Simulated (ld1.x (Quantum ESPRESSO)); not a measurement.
# Cutoff test, carbon (C), PAW

* Element: carbon
* Generator: ld1.x (Quantum ESPRESSO) 7.5
* Type: PAW
* Functional: PBE
* Relativity: scalar-relativistic
* Frozen core: [He]
* Valence charge: 4
* Reference configuration: 2s2 2p2
* Partial waves: 2s (bound): rcut 0.85, rcutus 1.05 bohr; 2s channel at 3.4 Ry: rcut 0.85, rcutus 1.05 bohr; 2p (bound): rcut 2.90, rcutus 3.20 bohr; 2p channel at 3.5 Ry: rcut 2.90, rcutus 3.20 bohr
* Local potential: all-electron potential smoothed inside 1.80 bohr (lloc = -1)
* Core correction: a·sin(br)/r model core, default radius (ld1.x builds one for every PAW set, though the input has nlcc=.false.)
* Augmentation charge: BESSEL, radius 0.75 bohr

The pseudo-atom Hamiltonian at the reference potential is diagonalised in spherical Bessel functions j_l(qr) that vanish at 20 bohr, with q² up to the cutoff. All-electron valence levels (Ry): 2s -1.0107, 2p -0.3885.

Problem. How do the lowest levels (Ry) of each channel move with the cutoff, and are there ghosts?

Solution.

| cutoff (Ry) | s #1 | p #1 | d #1 | d #2 | f #1 | Σ f·Δε (mRy) |
| --- | --- | --- | --- | --- | --- | --- |
| 8 | -0.9834 | -0.3884 | 0.0727 | 0.1712 | 0.1172 | 54.9 |
| 10 | -0.9846 | -0.3884 | 0.0727 | 0.1712 | 0.1172 | 52.5 |
| 15 | -0.9930 | -0.3885 | 0.0727 | 0.1712 | 0.1172 | 35.4 |
| 18 | -1.0005 | -0.3885 | 0.0727 | 0.1712 | 0.1172 | 20.4 |
| 25 | -1.0072 | -0.3885 | 0.0727 | 0.1712 | 0.1172 | 6.9 |
| 30 | -1.0095 | -0.3885 | 0.0727 | 0.1712 | 0.1172 | 2.3 |
| 40 | -1.0105 | -0.3885 | 0.0727 | 0.1712 | 0.1172 | 0.3 |
| 45 | -1.0105 | -0.3885 | 0.0727 | 0.1712 | 0.1172 | 0.3 |
| 400 | -1.0107 | -0.3885 | 0.0727 | 0.1712 | 0.1172 | 0.0 |

Result: no extra level below or beside the all-electron valence levels (s, p, d, f tested); 10 mRy is reached at 25 Ry and 1 mRy at 35 Ry.

Test run stopped at test 2 of 7 (negative rho).

Cost: the calculation behind this took 0.56 s of wall time on one thread (processor not recorded).
